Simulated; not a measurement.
Valence configurations of the fermium ion Fm+ (all share [Rn]). All-electron calculation, Dirac Kohn-Sham, PBE, spin-unpolarised, spherical densities, finite nucleus; open shells fill j = l - 1/2 first; Fermi nuclear charge, rms radius 5.89 fm (estimated from 0.836 A^(1/3) + 0.57 fm). Program: a radial shooting solver on a logarithmic mesh with Libxc functionals. Energies are relative to 5f12 7s1; eigenvalues in eV.

\begin{tabular}{lrrrrrr}
valence & E (eV) & e(5f5/2) & e(5f7/2) & e(6d3/2) & e(7p1/2) & e(7s1/2) \\ \hline
5f12 7s1 & 0.000 & -12.651 & -10.695 & - & - & -9.556 \\
5f11 6d1 7s1 & 5.508 & -16.986 & -14.928 & -7.946 & - & -10.364 \\
5f10 6d2 7s1 & 14.023 & -21.391 & -19.233 & -9.159 & - & -11.004 \\
5f12 6d1 & 3.012 & -11.557 & -9.606 & -5.974 & - & - \\
5f11 7s2 & 3.225 & -18.512 & -16.449 & - & - & -11.029 \\
5f10 6d1.5 7s1 7p0.5 & 15.249 & -22.756 & -20.594 & -10.087 & -7.430 & -11.667 \\
5f12 7s0.5 7p0.5 & 1.781 & -13.249 & -11.292 & - & -6.333 & -9.917 \\
5f11.5 7s1 7p0.5 & 2.977 & -16.089 & -14.079 & - & -6.817 & -10.640 \\
5f11 7s1 7p1 & 7.289 & -19.645 & -17.579 & - & -7.567 & -11.674 \\
5f12 7p1 & 3.583 & -13.836 & -11.877 & - & -6.643 & - \\
\end{tabular}

NIST lists [Rn] 5f12 7s1 as the ground configuration; this level of theory agrees among the configurations tried. The energies are those of spherical spin-averaged densities, not of single terms.

Cost: 10 timed runs behind this needed 0.22 to 0.25 s of wall time each (median 0.24 s), on one thread (processor not recorded).
